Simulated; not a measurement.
`CO[SiH](C)N` + `CO[SiH](F)[SeH]` → `CO[SiH](F)[Se]C` + `CO[SiH2]N`  (substitution at a C–Si bond)

Isolated molecules relaxed with PBE0-D4/def2-TZVP; ΔE leaves out vibrations. CCSD(T)/CBS is the MP2 limit (def2-TZVPP, def2-QZVPP) plus CCSD(T) − MP2 in def2-TZVPP, frozen cores. This one scheme is used for every species. Functionals use def2-TZVPP. B3LYP here is the variant with VWN-RPA as its local correlation; programs differ in this. For Se outer-core shells are correlated without core-valence functions, which leaves a few kJ/mol of doubt a bond. Scalar relativity is left out up to krypton. One conformer a species, not always the lowest.

```csv
level,ΔE (kJ/mol)
B3LYP-D4,51.0
ωB97M-V,56.0
MP2/def2-TZVPP,50.5
SCS-MP2/def2-QZVPP,48.1
```

**Question.** What does CCSD(T)/CBS give? (An estimate is asked.)

**Answer.** The calculation gave: +52.7 kJ/mol. The listed levels differ from it by -1.7, 3.3, -2.2, -4.6 kJ/mol.

Largest T1 diagnostic among the species: 0.011.

CCSD(T)/CBS has its own doubt, a few kJ/mol and more with outer-core shells, so smaller differences from it don't rank the levels.

Wall-clock times of runs on species here: PBE0-D4/def2-TZVP vibrational analysis (2 runs), 2 to 3.4 min each. They ran on 4 threads of AMD EPYC 7B13 or Intel Xeon Platinum 8488C. Shared hosts; development build.
